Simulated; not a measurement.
Zn(iPr)2 (C6H14Zn), relaxed as a singlet with RKS r2SCAN-D4/def2-SVP, starting from the GFN2-xTB geometry. Force threshold 0.02 eV/Å.

Another isomer (singlet) lies 0.54 eV lower at PBE0-D4/def2-TZVP; other spin states weren't run for this one.

Start:

```tsv
atom	x (Å)	y (Å)	z (Å)
C1	-1.007	-1.637	-0.863
C2	-1.248	-1.378	-2.350
C3	-2.338	-1.881	-0.153
C4	1.005	1.625	0.868
C5	2.328	1.881	0.146
C6	1.261	1.385	2.355
Zn7	0.004	-0.013	0.009
H8	-0.416	-2.555	-0.780
H9	-0.308	-1.257	-2.887
H10	-1.850	-0.483	-2.504
H11	-1.785	-2.218	-2.800
H12	-2.868	-2.718	-0.615
H13	-2.185	-2.122	0.899
H14	-2.986	-1.007	-0.215
H15	0.402	2.535	0.781
H16	2.165	2.106	-0.907
H17	2.989	1.017	0.214
H18	2.849	2.731	0.594
H19	1.791	2.234	2.793
H20	0.326	1.258	2.900
H21	1.873	0.497	2.514
```

```csv
step,energy (eV),largest force component (eV/Å),SCF passes
1,-54853.7914,1.008,19
2,-54854.0403,0.723,19
3,-54854.0742,0.113,19
4,-54854.0758,0.033,20
5,-54854.0759,0.010,21
```

Force components are those of the run's own axes.

End:

| atom | x (Å) | y (Å) | z (Å) |
| --- | --- | --- | --- |
| C1 | -0.9549 | -1.5156 | -0.8093 |
| C2 | -1.1754 | -1.2988 | -2.3096 |
| C3 | -2.2756 | -1.8042 | -0.0891 |
| C4 | 0.9533 | 1.5102 | 0.8140 |
| C5 | 2.2671 | 1.8053 | 0.0837 |
| C6 | 1.1854 | 1.3000 | 2.3133 |
| Zn7 | 0.0003 | -0.0050 | 0.0053 |
| H8 | -0.2972 | -2.3997 | -0.6847 |
| H9 | -0.2308 | -1.1486 | -2.8592 |
| H10 | -1.8116 | -0.4179 | -2.5089 |
| H11 | -1.6862 | -2.1652 | -2.7747 |
| H12 | -2.7976 | -2.6759 | -0.5316 |
| H13 | -2.1344 | -2.0231 | 0.9828 |
| H14 | -2.9764 | -0.9531 | -0.1581 |
| H15 | 0.2890 | 2.3898 | 0.6910 |
| H16 | 2.1172 | 2.0190 | -0.9881 |
| H17 | 2.9741 | 0.9593 | 0.1513 |
| H18 | 2.7859 | 2.6823 | 0.5192 |
| H19 | 1.6933 | 2.1716 | 2.7719 |
| H20 | 0.2456 | 1.1451 | 2.8697 |
| H21 | 1.8290 | 0.4243 | 2.5111 |

By distances, no bond broke or formed. The bond that changes most is C4–Zn7, from 2.10 to 1.96 Å (atoms count from 1).

No frequencies were taken in this run, so the end may be a saddle point.

It took 21 s on 4 threads of Arm Neoverse V2 on a shared host.
